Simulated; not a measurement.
HGe, charge +1, triplet, at a GFN2-xTB geometry of the parent state (a state made from the parent by changing its charge; the spin is typed, not shown lowest); HF/6-31G* in the program.

The program was given this input:
Input:
```yaml
crystal:
  periodic: [false, false, false]
  atoms:
    - {symbol: Ge, position_ang: [-0.00000000, -0.00000000, -0.04941072]}
    - {symbol: H, position_ang: [0.00000000, 0.00000000, 1.58114315]}
basis:
  gaussian:
    orbitals: 6-31G*
hamiltonian:
  xc: hf
total_charge: 1
magnetization: {spin_polarized: true, initial_magnetization: 2}
```

The log (banner, timings and long lists left out):

```
Functional definition: HF
342 factors; integrals over basis functions are off by at most 5.2e-4 eV
mean field evaluation 1: about -56470.7223 eV, gradient 6.5e0 eV
mean field evaluation 2: about -56470.7396 eV, gradient 6.5e0 eV
mean field evaluation 4: about -56471.1064 eV, gradient 1.4e0 eV
mean field evaluation 8: about -56471.1338 eV, gradient 1.3e-3 eV
mean field evaluation 16: about -56471.1338 eV, gradient 1.7e-5 eV
mean field -56471.13381745 eV, -2075.2758902820 hartree, gradient 1.7e-5 eV, S^2 2.026130; 0 other end points of the search recorded, 0 dependent functions left out
reference -56471.13381745 eV, -2075.2758902820 hartree; 17, 15 occupied and 20, 22 virtual orbitals, 342 factors
Total energy: -56471.13381745 eV, -2075.2758902820 hartree
```
